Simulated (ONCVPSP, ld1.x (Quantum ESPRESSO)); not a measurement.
# Hardness and transferability of assorted potentials

Generated with ld1.x 7.5 (TM, RRKJ, ultrasoft, PAW), atompaw 4.2 or ONCVPSP 4.0.1. The cutoff is in Ry: for ld1.x and atompaw files where the sum of valence levels is converged to 10 mRy in a Bessel basis, for ONCV files where the hardest occupied wave has 1 mHa per electron of residual kinetic energy. The error is the largest all-electron minus pseudo excitation energy over each file’s own four to seven test configurations (ionisations up to +4, promotions, holes and added fractions of an electron), all of which were solved. The labels leave out finer settings (local radius, basis sizes, second energies), which also bear on the numbers. Spin-polarised tests are not counted. The rows are a selection from randomly drawn settings: files with unsolved tests, undetermined cutoffs or missed reference levels are left out.

A true bound ghost makes a file unfit for plane-wave use even where its test errors are small: the radial tests pick states by their node count and pass the ghost by.

```tsv
element	potential	cutoff (Ry)	largest error (meV)	bound ghosts
Tc	ONCV, PBE, non-relativistic, rc 1.95/1.95/2.00 (spd), local p, core correction no, reference 4s2 4p6 4d5 5s2, qcut 4.8/6/7.2, projectors 2/0/2	36	+5.1	none
Sb	ultrasoft, PBE, scalar-relativistic, rc 1.85/2.65/1.85 (spd), local smoothed, core correction no, reference 5s2 5p3	10	+30	d
Nd	ONCV, revPBE, fully relativistic, rc 2.40/2.60/2.95 (spd), local smoothed, core correction yes, reference 5s2 5p6 5d1.5 6s1.5, qcut 6.5/5.4/5.5, projectors 2/1/2	23	+62	none
Pm	ONCV, LDA (Perdew-Wang 92), scalar-relativistic, rc 2.35/2.15/3.80 (spd), local smoothed, core correction yes, reference 5s2 5p6 5d1 6s1.5, qcut 4.7/6.3/3.4, projectors 3/1/1	24	+30	none
Lu	ONCV, PBEsol, scalar-relativistic, rc 2.05/2.10/3.40/0.60 (spdf), local smoothed, core correction yes, reference 4f14 5s2 5p6 5d1 6s1.75 6p0.25, qcut 3.7/4.7/3.8/12.2, projectors 2/2/3/2	2505	-17	s, p, d
Ra	ONCV, PBE, fully relativistic, rc 2.75/2.80/2.45 (spd), local smoothed, core correction yes, reference 6s2 6p6 7s1.75, qcut 5.3/5.9/3.4, projectors 2/2/2	18	-44	none
Th	ONCV, LDA (Perdew-Wang 92), scalar-relativistic, rc 2.85/2.70/4.00/4.05 (spdf), local smoothed, core correction yes, reference 6s2 6p6 6d3 7s1, qcut 5.3/6.4/4/2.6, projectors 2/3/3/3	22	-4.9	none
```

(1) Fill in the row for Ga: ONCV, Wu-Cohen, scalar-relativistic, rc 1.55/1.55/0.95 (spd), local smoothed, core correction no, reference 3d10 4s1.5, qcut 3.8/5.1/13.9, projectors 2/2/1.

(2) Fill in the row for Gd: ONCV, PBEsol, scalar-relativistic, rc 2.76/2.82/3.72/1.18 (spdf), local smoothed, core correction yes, reference 4f7 5s2 5p6 5d1 6s1, qcut 4.4/4.7/5.5/14.2, projectors 2/2/3/2.

Results:

(1) cutoff 173 Ry, largest error +10.0 meV, bound ghosts: s, p.

(2) cutoff 188 Ry, largest error -7.1 meV, bound ghosts: s.

Run times: 9 timed runs behind this took 2.9 to 8.6 s of wall time each (median 6.3 s), on one thread (processor not recorded).
